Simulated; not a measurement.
**Reading a saddle point**

A first-order saddle point of CH4AlClO2, singlet, PBE0-D4/def2-TZVP, with one imaginary mode of 878i cm⁻¹:

| atom | x (Å) | y (Å) | z (Å) |
| --- | --- | --- | --- |
| Al1 | -0.3045 | -0.7037 | 0.6264 |
| O2 | -0.6212 | 1.1013 | 0.9682 |
| O3 | 1.2229 | -0.8865 | -0.0980 |
| C4 | 0.4295 | -0.1391 | -1.1069 |
| H5 | -0.3472 | 0.9950 | -0.1069 |
| Cl6 | -1.5399 | -1.9910 | 1.6824 |
| H7 | -0.0139 | 1.6524 | 1.4747 |
| H8 | 0.1865 | -0.7612 | -1.9721 |
| H9 | 0.9876 | 0.7327 | -1.4677 |

Computed with an electronic-structure code (basis: def2-TZVPP and def2-QZVPP); correlated methods freeze the cores. Extrapolation: Hartree–Fock as exp(−7.88 √X), correlation as X^−2.97.

(1) Which contacts change along the imaginary mode, and what lies on either side? (A judgement: the text doesn't fix the answer.)

(2) Which side is lower, and how far does the saddle lie above each? (An estimate is asked for; the value comes from the calculation.)

No T1 diagnostic of these runs exceeds 0.014.

Results:

(1) By the calculation: The step is CH₄AlClO₂ ([CH3][O][Al]([OH])[Cl]) → CH₂AlClO ([Cl][Al]1[CH2][O]1) + H₂O (still joined by a long Al–O bond), with the molecules in contact on both sides. Shortening one way: Al1–C4, O2–H5; lengthening the same way: Al1–O2, C4–H5.
```json
{"pair": "Al1–C4", "one side (Å)": "2.87", "saddle (Å)": "1.97", "other side (Å)": "1.88"}
{"pair": "O2–H5", "one side (Å)": "3.37", "saddle (Å)": "1.11", "other side (Å)": "0.97"}
{"pair": "Al1–O2", "one side (Å)": "1.68", "saddle (Å)": "1.86", "other side (Å)": "1.94"}
{"pair": "C4–H5", "one side (Å)": "1.10", "saddle (Å)": "1.70", "other side (Å)": "2.99"}
```

(2) The calculation gives: The side with Al1–O2, C4–H5 short is lower by 248.6 kJ/mol; the saddle lies 301.7 kJ/mol above it and 53.1 kJ/mol above the other (CCSD(T) at an estimated basis limit (MP2 extrapolated from triple and quadruple zeta, plus CCSD(T) − MP2 in triple zeta); electronic energies).

Labels in which every atom is bracketed show which atoms are joined, not bond orders.

For scale, one of the runs: CCSD(T)/def2-TZVPP, 233 basis functions, launched by `dft run in.yaml --threads 4 --pin off --events-out ev --progress --plain --max-ram 9574MiB`. The run took 2.5 min on 4 CPU threads of an Intel Xeon (shared host), with 4.1 GiB of host memory at its peak.
